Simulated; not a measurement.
The numbers below are computed, except where a source is named.
All-electron atom: Sm XXX in [Ar] 3d10 4s2 4p3. Level of theory: Dirac Kohn-Sham, exchange-only PBE, spin-unpolarised, spherical densities, finite nucleus; open shells fill j = l - 1/2 first; Fermi nuclear charge, rms radius 5.0819 fm (a radial shooting solver on a logarithmic mesh with Libxc functionals).

Normalised radial functions P(r) = r R(r) (large component), r in bohr:

```
   r/bohr * 3p1/2, o 4s1/2, + 4p3/2 (the largest magnitude, 2.24, reaches the edge; | marks zero, & curves that meet)
 0.002731                             +* o
 0.003079                             +* o
 0.003472                             +* o
 0.003946                             +*  o
 0.004449                             +*  o
 0.005016                             +*  o
 0.005656                             |+*  o
 0.006428                             |+*  o
 0.007247                             |+*  o
 0.008171                             |+ * o
 0.009213                             |+ * o
  0.01039                             | + *o
  0.01181                             | +  &
  0.01331                             | +  &
  0.01501                             |  + o*
  0.01692                             |  +o  *
  0.01908                             |  o+   *
  0.02169                             | o +     *
  0.02445                             |o   +     *
  0.02757                             o     +     *
  0.03108                            o|      +     *
  0.03505                          o  |      +      *
  0.03983                        o    |       +      *
  0.04491                       o     |       +       *
  0.05063                      o      |       +       *
  0.05709                     o       |       +      *
  0.06437                     o       |      +     *
  0.07316                     o       |     +    *
  0.08249                      o      |   +  *
    0.093                         o   | +*
   0.1049                           *&|
   0.1182                     *   +   | o
   0.1344               *      +      |     o
   0.1515          *        +         |        o
   0.1708      *          +           |           o
   0.1926   *             +           |           o
   0.2172  *               +          |          o
   0.2468   *                 +       |       o
   0.2783     *                    +  |  o
   0.3138         *                o  |  +
   0.3538             *     o         |       +
   0.4021             o    *          |             +
   0.4533          o           *      |                 +
   0.5111         o              *    |                   +
   0.5763          o                * |                  +
   0.6498             o              *|                +
   0.7385                 o           *            +
   0.8327                     o       *        +
   0.9388                         o   *    +
    1.059                           o *  +
    1.193                            o*+
    1.356                             &
    1.529                             &
    1.724                             &
```

3p1/2: eigenvalue -2477.3 eV, 1 radial node at r = 0.0999 bohr, <r> = 0.241 bohr, 90 % of the charge inside 0.361 bohr. 4s1/2: eigenvalue -1186.9 eV, 3 radial nodes at r = 0.0278, 0.110, 0.294 bohr, <r> = 0.519 bohr, 90 % of the charge inside 0.735 bohr. 4p3/2: eigenvalue -1080.9 eV, 2 radial nodes at r = 0.101, 0.298 bohr, <r> = 0.538 bohr, 90 % of the charge inside 0.768 bohr.

Time and hardware: the calculation behind this took 0.09 s of wall time on one thread (processor not recorded).
